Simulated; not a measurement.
Two structures of C₅H₁₂BN, singlet, reached by relaxing down either side of one saddle point (PBE0-D4/def2-TZVP). Energies are electronic, without zero-point energy. Program: an electronic-structure code. Basis: def2-TZVPP and def2-QZVPP. Cores are frozen in the correlated methods. Extrapolation: Hartree–Fock as exp(−7.88 √X), correlation as X^−2.97. First:

B1  (-0.986, 0.011, 0.621)
C2  (-1.160, -1.143, -0.430)
C3  (-1.947, 1.246, 0.571)
C4  (0.088, -0.082, 1.763)
N5  (1.046, 1.739, -1.340)
C6  (1.680, 0.781, -1.369)
C7  (2.475, -0.429, -1.401)
H8  (-0.296, -1.803, -0.543)
H9  (-1.988, -1.773, -0.073)
H10  (-1.473, -0.779, -1.413)
H11  (-2.916, 1.044, 0.108)
H12  (-1.441, 1.979, -0.075)
H13  (-2.098, 1.739, 1.535)
H14  (0.884, -0.813, 1.599)
H15  (0.533, 0.891, 1.994)
H16  (-0.438, -0.387, 2.679)
H17  (1.978, -1.185, -2.010)
H18  (2.599, -0.817, -0.389)
H19  (3.459, -0.221, -1.825)
(Å)

Second:

| atom | x (Å) | y (Å) | z (Å) |
| --- | --- | --- | --- |
| B1 | -0.5117 | 0.8026 | 0.9036 |
| C2 | -0.1020 | -2.1348 | -1.2062 |
| C3 | -1.6063 | 1.8654 | 0.4782 |
| C4 | -0.0272 | 0.6998 | 2.4080 |
| N5 | 0.0203 | -0.0338 | -0.0370 |
| C6 | 0.5060 | -0.7954 | -0.8945 |
| C7 | 1.7352 | -0.4299 | -1.6796 |
| H8 | 0.6269 | -2.9321 | -1.0316 |
| H9 | -0.9828 | -2.3116 | -0.5919 |
| H10 | -0.3813 | -2.1879 | -2.2628 |
| H11 | -1.8560 | 1.8391 | -0.5840 |
| H12 | -1.2681 | 2.8780 | 0.7234 |
| H13 | -2.5284 | 1.7099 | 1.0486 |
| H14 | 0.7287 | -0.0697 | 2.5754 |
| H15 | 0.3840 | 1.6589 | 2.7410 |
| H16 | -0.8768 | 0.4916 | 3.0673 |
| H17 | 1.5146 | -0.4291 | -2.7514 |
| H18 | 2.5224 | -1.1730 | -1.5197 |
| H19 | 2.1024 | 0.5519 | -1.3871 |

(1) Which bonds change from the first to the second?

(2) Give the saddle point's structure and its height above each. (To be estimated.)

The T1 diagnostic stays at or below 0.013.

## Answers

(1) C₃H₉B ([CH3][B]([CH3])[CH3]) + C₂H₃N (CC#N) → C₅H₁₂BN ([CH3][B]([CH3])[N][C]([CH3])[CH3]); bonds formed: B1–N5, C2–C6; bonds broken: B1–C2.

(2) The calculation gives: 1.327 eV above the first and 2.407 eV above the second (CCSD(T) at an estimated basis limit (MP2 extrapolated from triple and quadruple zeta, plus CCSD(T) − MP2 in triple zeta)).
```json
{"atom": "B1", "x (Å)": "-0.2790", "y (Å)": "0.5063", "z (Å)": "0.5340"}
{"atom": "C2", "x (Å)": "-0.4298", "y (Å)": "-1.1058", "z (Å)": "-0.3151"}
{"atom": "C3", "x (Å)": "-1.5928", "y (Å)": "1.3103", "z (Å)": "0.1246"}
{"atom": "C4", "x (Å)": "-0.0071", "y (Å)": "0.1406", "z (Å)": "2.0611"}
{"atom": "N5", "x (Å)": "1.0223", "y (Å)": "1.2170", "z (Å)": "-0.1015"}
{"atom": "C6", "x (Å)": "1.0328", "y (Å)": "0.1926", "z (Å)": "-0.7286"}
{"atom": "C7", "x (Å)": "1.7677", "y (Å)": "-0.5394", "z (Å)": "-1.7734"}
{"atom": "H8", "x (Å)": "0.2679", "y (Å)": "-1.9128", "z (Å)": "-0.0916"}
{"atom": "H9", "x (Å)": "-1.3154", "y (Å)": "-1.2765", "z (Å)": "0.3006"}
{"atom": "H10", "x (Å)": "-0.7562", "y (Å)": "-1.1567", "z (Å)": "-1.3538"}
{"atom": "H11", "x (Å)": "-1.7125", "y (Å)": "1.4236", "z (Å)": "-0.9576"}
{"atom": "H12", "x (Å)": "-1.5555", "y (Å)": "2.3183", "z (Å)": "0.5498"}
{"atom": "H13", "x (Å)": "-2.4992", "y (Å)": "0.8286", "z (Å)": "0.5067"}
{"atom": "H14", "x (Å)": "0.8804", "y (Å)": "-0.4838", "z (Å)": "2.2060"}
{"atom": "H15", "x (Å)": "0.1497", "y (Å)": "1.0581", "z (Å)": "2.6372"}
{"atom": "H16", "x (Å)": "-0.8560", "y (Å)": "-0.3857", "z (Å)": "2.5105"}
{"atom": "H17", "x (Å)": "1.1346", "y (Å)": "-0.7270", "z (Å)": "-2.6411"}
{"atom": "H18", "x (Å)": "2.1368", "y (Å)": "-1.4946", "z (Å)": "-1.3998"}
{"atom": "H19", "x (Å)": "2.6114", "y (Å)": "0.0868", "z (Å)": "-2.0679"}
```

Labels in which every atom is bracketed show which atoms are joined, not bond orders.

For scale, one of the runs: CCSD(T)/def2-TZVPP, 385 basis functions, launched by `dft run in.yaml --threads 4 --pin off --events-out ev --progress --plain --max-ram 46080MiB --backend cuda --devices 0, --max-vram 37GiB`. Hardware: 4 CPU threads of an AMD EPYC 7R13 and a share of one NVIDIA H100, shared host. Wall time 21 s; peak host memory 1.6 GiB.
